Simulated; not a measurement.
Polarisabilities and homonuclear dispersion coefficients (atomic units). Level of theory: scalar-relativistic Kohn-Sham, LB94 model potential, spin-unpolarised, spherical densities, finite nucleus; Fermi nuclear charge, rms radius of each element as measured or else 0.836 A^(1/3) + 0.57 fm (a radial shooting solver on a logarithmic mesh with Libxc functionals). Response by self-consistent Sternheimer equations with the Hartree and adiabatic LDA kernel, the relativistic mass of each level held fixed and spin-orbit coupling left out. For heavy and open-shell atoms this level of theory can miss by tens of per cent. "Uncoupled" leaves out the induced potential. Quadrupole and octupole values are given only where no p, d or f shell is open.

| species | configuration | alpha1 (bohr^3) | alpha1, uncoupled | alpha2 (bohr^5) | alpha3 (bohr^7) | C6 | C8 | recommended alpha1 |
|---|---|---|---|---|---|---|---|---|
| Hg | [Hg] | 27.73 | 56.80 | 168.6 | 2311 | 257.6 | 8365 | 33.91 +/- 0.34 |
| Tl+ | [Hg] | 17.16 | 34.43 | 71.43 | 691.8 | 134.7 | 3097 | - |
| Pb2+ | [Hg] | 11.90 | 23.29 | 37.77 | 285.4 | 81.32 | 1458 | - |
| Bi3+ | [Hg] | 8.796 | 16.83 | 22.59 | 140.5 | 53.40 | 786.7 | - |
| Po4+ | [Hg] | 6.784 | 12.71 | 14.62 | 77.41 | - | - | - |
| At5+ | [Hg] | 5.390 | 9.921 | 9.996 | 46.17 | 26.82 | 291.4 | - |
| Rn6+ | [Hg] | 4.381 | 7.936 | 7.121 | 29.21 | 20.00 | 191.9 | - |
| Fr7+ | [Hg] | 3.624 | 6.472 | 5.235 | 19.34 | 15.28 | 131.0 | - |
| Ra8+ | [Hg] | 3.040 | 5.361 | 3.946 | 13.29 | 11.91 | 92.19 | - |

Recommended values: Schwerdtfeger and Nagle, table of static dipole polarisabilities (2023 update), measured or computed.

Time and hardware: 9 timed runs behind this took 1.4 to 1.9 s of wall time each (median 1.5 s), on one thread (processor not recorded).
